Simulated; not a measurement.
Reaction: SiH2Cl2 (SMILES Cl[SiH2]Cl) → SiHCl2 (SMILES Cl[SiH]Cl, doublet) + H (doublet) (the H-Si bond breaks)
Each species at its own B3LYP-D3(BJ)/def2-TZVP minimum.

Quantity: bond dissociation energy (0 K, harmonic B3LYP-D3(BJ) zero-point energies), in kJ/mol. Open shells are spin-unrestricted; no spin-orbit coupling. CBS(X,Y): correlation extrapolated as X^-3, Hartree-Fock from the larger set (Q,5: extrapolated as (X+1)exp(-9√X)). A bracket is a step between two methods taken in the basis named. Functionals run without relativity, which enters their misses. 'core' is core correlation in cc-pwCVTZ (1s frozen past Ne), 'X2C' scalar relativity in cc-pVTZ-DK, both at CCSD(T). Where a partner has so few electrons that a lower coupled-cluster level is exact, that level stands in.

CCSD(T)/CBS(cc-pV(Q+d)Z,cc-pV(5+d)Z) + [CCSDT(Q) - CCSD(T)]/cc-pV(D+d)Z + core + X2C gives 379.7 kJ/mol.

Question: How far off this value is PBE/def2-TZVPD, in which direction, and which of these levels come nearer: r2SCAN/def2-TZVPD, wB97M-V/def2-TZVPD, CCSD(T)/CBS(cc-pV(Q+d)Z,cc-pV(5+d)Z) + core + X2C?

Answer: PBE gives 346.4 kJ/mol, 33.3 kJ/mol below it. Differences of the others: r2SCAN/def2-TZVPD -24.3; wB97M-V/def2-TZVPD -1.1; CCSD(T)/CBS(cc-pV(Q+d)Z,cc-pV(5+d)Z) + core + X2C 0.4 kJ/mol. Nearer than PBE: r2SCAN/def2-TZVPD, wB97M-V/def2-TZVPD, CCSD(T)/CBS(cc-pV(Q+d)Z,cc-pV(5+d)Z) + core + X2C.
